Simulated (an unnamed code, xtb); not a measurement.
# Two structures of C4H8Na+

Structure X: a singlet given by its coordinates. Structure Y: a singlet given by its coordinates. Both are isolated ions in the gas phase, relaxed with B3LYP-D3(BJ)/def2-SVP.

X (Å):

```yaml
atoms:
  - { symbol: C, position_ang: [1.0768, 2.1864, 1.8747] }
  - { symbol: C, position_ang: [0.1757, 1.2685, 1.0982] }
  - { symbol: C, position_ang: [0.5287, 0.5681, -0.0023] }
  - { symbol: C, position_ang: [-0.4054, -0.2350, -0.8625] }
  - { symbol: Na, position_ang: [0.9347, -1.1068, 2.0241] }
  - { symbol: H, position_ang: [1.0393, 1.9971, 2.9618] }
  - { symbol: H, position_ang: [2.1225, 2.1322, 1.5347] }
  - { symbol: H, position_ang: [0.7400, 3.2297, 1.7492] }
  - { symbol: H, position_ang: [-0.8800, 1.2434, 1.4098] }
  - { symbol: H, position_ang: [1.5659, 0.6574, -0.3605] }
  - { symbol: H, position_ang: [-1.4128, -0.3141, -0.4255] }
  - { symbol: H, position_ang: [-0.0215, -1.2486, -1.0731] }
  - { symbol: H, position_ang: [-0.5081, 0.2482, -1.8492] }
```

Close contacts (Å): C1–C2 1.50, C2–C3 1.35, C2–Na5 2.66, C3–C4 1.50, C3–Na5 2.66, C1–H6 1.10, C1–H7 1.10, C1–H8 1.10, C2–H9 1.10, C3–H10 1.10, C4–H11 1.10, C4–H12 1.10, C4–H13 1.10.

Y (Å):

```yaml
atoms:
  - { symbol: C, position_ang: [1.6056, 0.4307, 0.9761] }
  - { symbol: C, position_ang: [1.3044, -0.3597, -0.2659] }
  - { symbol: C, position_ang: [0.0866, -0.6349, -0.7912] }
  - { symbol: C, position_ang: [-1.2539, -0.2155, -0.2573] }
  - { symbol: Na, position_ang: [0.6851, -2.7667, 0.6916] }
  - { symbol: H, position_ang: [2.3880, -0.0464, 1.5903] }
  - { symbol: H, position_ang: [0.7225, 0.6173, 1.6032] }
  - { symbol: H, position_ang: [2.0169, 1.4147, 0.6907] }
  - { symbol: H, position_ang: [2.1802, -0.6662, -0.8552] }
  - { symbol: H, position_ang: [0.0694, -1.1435, -1.7654] }
  - { symbol: H, position_ang: [-1.9903, -1.0358, -0.2981] }
  - { symbol: H, position_ang: [-1.6680, 0.5819, -0.8986] }
  - { symbol: H, position_ang: [-1.2146, 0.1795, 0.7677] }
```

Close contacts (Å): C1–C2 1.50, C2–C3 1.35, C2–Na5 2.66, C3–C4 1.50, C3–Na5 2.66, C1–H6 1.10, C1–H7 1.10, C1–H8 1.10, C2–H9 1.10, C3–H10 1.10, C4–H11 1.10, C4–H12 1.10, C4–H13 1.10.

Estimate E(Y) − E(X) at the level CCSD(T)/def2-SVP + ΔMP2/def2-TZVPP.

Too close to call at this level: CCSD(T)/def2-SVP + ΔMP2/def2-TZVPP gives E(Y) − E(X) = +0.84 kcal/mol.

Level by level:

| level | geometry | E(Y) − E(X) (kcal/mol) | departure from the last row (kcal/mol) | job, with rough time for the two |
| --- | --- | --- | --- | --- |
| B3LYP-D3(BJ)/def2-SVP | B3LYP-D3(BJ)/def2-SVP | +0.54 | −0.29 | optimisation, 2.2 min |
| HF/def2-SVP | B3LYP-D3(BJ)/def2-SVP | +1.19 | +0.36 | part of the CCSD(T) run |
| MP2/def2-SVP | B3LYP-D3(BJ)/def2-SVP | +0.95 | +0.12 | part of the CCSD(T) run |
| CCSD(T)/def2-SVP | B3LYP-D3(BJ)/def2-SVP | +1.00 | +0.16 | single point |
| CCSD(T)/def2-SVP + ΔMP2/def2-TZVPP | B3LYP-D3(BJ)/def2-SVP | +0.84 |  | single point, 71 s |

The largest departure from CCSD(T)/def2-SVP + ΔMP2/def2-TZVPP is that of HF/def2-SVP, 0.36 kcal/mol. Levels run at GFN2-xTB geometries aren't shown. The last row adds to CCSD(T) the change of the MP2 difference between the two basis sets, here −0.16 kcal/mol.

With harmonic frequencies from B3LYP-D3(BJ)/def2-SVP (ideal gas, rigid rotor, one conformer each, 600 K, 1 atm): on the last row, ΔE + ΔZPE = +0.95 kcal/mol. A mode under 50 cm⁻¹ makes harmonic enthalpies and free energies unreliable, so none is given.

The correlated steps freeze 5 core orbitals; the last core shell of Na is correlated, in a basis made for valence electrons. Programs: unnamed code; the last row on 2 threads of Intel(R) Xeon(R) Processor @ 2.50GHz (Skylake/Cascade Lake) on a shared host.
